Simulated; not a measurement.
The numbers below are computed, except where a source is named.
Cf I, configuration [Hg] 5f10 6p5.5 7s2 7p0.5 (fractional occupations, a model configuration). Code: a radial shooting solver on a logarithmic mesh with Libxc functionals. Model: scalar-relativistic Kohn-Sham, BLYP, spin-unpolarised, spherical densities, finite nucleus; Fermi nuclear charge, rms radius 5.84 fm (estimated from 0.836 A^(1/3) + 0.57 fm).

Radial electron density D(r) = 4 pi r^2 rho(r):

```
   r/bohr * D(r) (the largest magnitude, 196, reaches the edge; | marks zero)
 0.003253 |                            *
 0.003848 |                                *
 0.004552 |                                   *
 0.005385 |                                     *
  0.00637 |                                       *
 0.007535 |                                        *
 0.008913 |                                       *
  0.01054 |                                      *
  0.01247 |                                    *
  0.01475 |                                  *
  0.01745 |                                   *
  0.02065 |                                      *
  0.02442 |                                           *
  0.02889 |                                                 *
  0.03418 |                                                     *
  0.04043 |                                                      *
  0.04782 |                                                   *
  0.05657 |                                              *
  0.06692 |                                           *
  0.07917 |                                             *
  0.09365 |                                                  *
   0.1099 |                                                     *
     0.13 |                                                *
   0.1538 |                                       *
   0.1819 |                                 *
   0.2152 |                                   *
   0.2546 |                                       *
   0.3011 |                                    *
   0.3562 |                           *
   0.4214 |                 *
   0.4985 |             *
   0.5897 |             *
   0.6975 |            *
   0.8251 |         *
   0.9761 |      *
    1.155 |    *
    1.366 |   *
    1.616 |  *
    1.911 | *
    2.261 |*
    2.675 |*
    3.164 *
    3.743 *
    4.427 *
    5.237 *
    6.195 *
    7.329 *
    8.669 *
    10.26 *
    12.13 *
    14.35 *
    16.98 *
```

D(r) has 4 maxima, at r = 0.00753, 0.0385, 0.109, 0.263 bohr, and minima at 0.0156, 0.0680, 0.189 bohr, inside which lie 1.82, 10.73, 30.16 electrons.

Cost: the calculation behind this took 0.33 s of wall time on one thread (processor not recorded).
